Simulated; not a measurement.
All-electron atom: Fm+ in [Rn] 5f(up 6.75, down 5.25) 7s(up 0.5, down 0.5) (fractional occupations, a model configuration). All-electron calculation, scalar-relativistic Kohn-Sham, BLYP, spin-polarised, spherical densities, finite nucleus; Fermi nuclear charge, rms radius 5.89 fm (estimated from 0.836 A^(1/3) + 0.57 fm). Program: a radial shooting solver on a logarithmic mesh with Libxc functionals.

Normalised radial functions P(r) = r R(r), r in bohr:

r         5f down
0.001105   0.0000
0.001296   0.0000
0.001521   0.0000
0.001785   0.0000
0.002095   0.0000
0.002458   0.0000
0.002885   0.0000
0.003358   0.0000
0.003941   0.0000
0.004625   0.0000
0.005428   0.0000
0.006369   0.0000
0.007474   0.0001
0.008771   0.0001
0.01029    0.0003
0.01198    0.0004
0.01406    0.0008
0.0165     0.0013
0.01937    0.0023
0.02273    0.0040
0.02667    0.0068
0.0313     0.0114
0.03673    0.0188
0.04275    0.0298
0.05017    0.0474
0.05888    0.0734
0.0691     0.1106
0.08108    0.1613
0.09515    0.2266
0.1117     0.3047
0.131      0.3894
0.1525     0.4651
0.179      0.5224
0.2101     0.5355
0.2465     0.4829
0.2893     0.3505
0.3395     0.1390
0.3984    -0.1326
0.4675    -0.4277
0.5443    -0.6868
0.6387    -0.8936
0.7496    -1.0040
0.8796    -1.0141
1.032     -0.9420
1.211     -0.8171
1.422     -0.6688
1.668     -0.5206
1.942     -0.3935
2.279     -0.2813
2.674     -0.1927
3.138     -0.1260
3.683     -0.0780
4.322     -0.0451
5.072     -0.0240
5.952     -0.0115
6.929     -0.0051
8.131     -0.0019
9.542     -0.0006
11.2      -0.0001

5f down: eigenvalue -11.182 eV, 1 radial node at r = 0.370 bohr, <r> = 1.13 bohr, 90 % of the charge inside 1.83 bohr.

The calculation behind this took 0.34 s of wall time on one thread (processor not recorded).
